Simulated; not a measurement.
Correlation energies from several functionals, in hartree. Species: Fr86+ 1s1; Rb4+ [Ar] 3d10 4s2 4p3; Ra [Rn] 7s2; Ra+ [Rn] 7s1; Th4+ [Rn]. Calculated with a radial shooting solver on a logarithmic mesh with Libxc functionals: non-relativistic Kohn-Sham, exchange-only LDA, spin-polarised, spherical densities, point nucleus. Every spin shell is full or empty, so the densities are truly spherical. Functionals are evaluated on that one density, not self-consistently.

functional,Fr86+,Rb4+,Ra,Ra+,Th4+
PW92,-0.081456,-3.1293,-9.1798,-9.1453,-9.2435
Chachiyo,-0.081361,-3.0839,-9.0825,-9.0489,-9.1485
PBE,-0.0059699,-1.6447,-5.4232,-5.4019,-5.4518
P86,-0.076432,-1.8757,-6.1050,-6.0752,-6.1282
PW91,-0.012923,-1.7944,-5.8158,-5.7939,-5.8515
OP (B88),0,-1.5777,-4.6590,-4.6414,-4.6806
revTPSS,0,-1.6703,-5.4697,-5.4424,-5.4913
r2SCAN,0,-1.6644,-5.4880,-5.4596,-5.4991
B95,0,-2.0123,-6.7552,-6.7343,-6.8350
Tao-Mo,0,-1.5742,-5.3044,-5.2839,-5.3363

Cost: 5 timed runs behind this took 0.07 to 0.47 s of wall time each (median 0.42 s), on one thread (processor not recorded).
